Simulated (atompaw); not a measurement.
PBE PAW (atompaw) dataset for Tc (Z = 43), scalar-relativistic all-electron reference.

Input for atompaw 4.2.0.5:

```
Tc 43
GGA-PBE scalarrelativistic loggrid 1500 logderivrange -4 5 226
5 5 4 0 0 0
5 0 0
5 1 0
4 2 5
0 0 0
c
c
c
c
v
c
c
c
v
c
v
2
2.90 2.55 2.35 2.20
y
-0.65
n
y
1.45
n
y
0.9
n
custom polynom2 7 10 vanderbiltortho besselshape
bessel
2.90
2.90
2.90
2.90
2.90
1.50
PWSCFOUT
UPFDX 0.0125d0 UPFXMIN -7.d0 UPFZMESH 43.d0
END
```

Command:

```bash
atompaw < Tc.input > Tc.log
```

The program printed (summary file):

```
Completed calculations for Tc (AE)

 Exchange-correlation type: GGA, Perdew-Burke-Ernzerhof

 Radial integration grid is logarithmic
 r0 =   2.0011262E-04 h =   8.6048428E-03   n =      1500 rmax =   8.0000000E+01

 Scalar relativistic calculation

 AEatom converged in  25 iterations
   nz     =  43.00
   delta  =       5.228003480281E-16

 All Electron Orbital energies:
  n  l      occupancy      energy
  1  0      2.0000000E+00 -1.5350286E+03
  2  0      2.0000000E+00 -2.2002298E+02
  3  0      2.0000000E+00 -3.9310141E+01
  4  0      2.0000000E+00 -6.5865143E+00
  5  0      0.0000000E+00 -1.3532413E+00
  2  1      6.0000000E+00 -1.9704015E+02
  3  1      6.0000000E+00 -3.1765055E+01
  4  1      6.0000000E+00 -4.5266990E+00
  5  1      0.0000000E+00 -9.6256704E-01
  3  2      1.0000000E+01 -1.9556083E+01
  4  2      5.0000000E+00 -1.6538156E+00

 Total energy
   Total                    :    -8569.49372852859051

 ---
 Completed calculations for Tc (SC)

 Exchange-correlation type: GGA, Perdew-Burke-Ernzerhof

 Radial integration grid is logarithmic
 r0 =   2.0011262E-04 h =   8.6048428E-03   n =      1500 rmax =   8.0000000E+01

 Scalar relativistic calculation

 SCatom converged in   4 iterations
   nz     =  43.00
   delta  =       1.236795654444E-15

 Valence Electron Orbital energies:
  n  l      occupancy      energy
   5  0      0.0000000E+00 -1.3532413E+00
   5  1      0.0000000E+00 -9.6256704E-01
   4  2      5.0000000E+00 -1.6538156E+00

 Total energy
   Total                    :    -8569.49372853264322
   Valence                  :     -269.92236490103909

 PAW parameters:
       lmax =            2
         rc =    2.9127450568440052
        irc =         1115
   rc_shape =    2.5600168680658166
    rc_vloc =    2.3692275364769588
    rc_core =    2.2116065705409640
   Vloc: truncated form - Vps(r)=A.sin(qr)/r for r<rc
   Projector type: improved polynomial pseudization + Vanderbilt ortho.
   Bessel compensation charge shape zeroed at   2.5600E+00

 Number of basis functions     6
 No.   n  nodes  l      Energy         Cp coeff         Occ
  1    5    4    0   -0.1353241E+01  0.9335116E+02  0.0000000E+00
  2  999    5    0   -0.6500000E+00  0.8845933E+01  0.0000000E+00
  3    5    3    1   -0.9625670E+00  0.1122757E+02  0.0000000E+00
  4  999    4    1    0.1450000E+01  0.8000433E-01  0.0000000E+00
  5    4    1    2   -0.1653816E+01 -0.2630158E+01  0.5000000E+01
  6  999    2    2    0.9000000E+00 -0.4989347E+00  0.0000000E+00

 Eigenvalues of overlap operator (in the basis of projectors):
    1        6.11480019E-02
    2        1.68735503E-01
    3        1.19896016E+00
    4        4.89790452E+01
    5        1.60705876E+02
    6        2.91906587E+02

 Orbital leakage outside PAW augmentation regions
   orb  is_core?  %out_of_sphere
   1 0    T           0.00
   2 0    T           0.00
   3 0    T           0.00
   4 0    T           0.03
   5 0    F          43.15
   2 1    T           0.00
   3 1    T           0.00
   4 1    T           0.18
   5 1    F          65.02
   3 2    T           0.00
   4 2    F           5.31

 Summary of PAW energies
   Total valence energy     :   -269.92241028767120
   Smooth energy            :      6.26471612936689
   One center               :   -276.18712641703809
   Smooth kinetic           :      2.15938814837527
   Vloc energy              :      0.07933130194320
   Smooth exch-corr         :     -2.02372537654305
   One-center xc            :   -253.64809179665090
```

The run took about 2.9 s on one core of a shared server CPU.
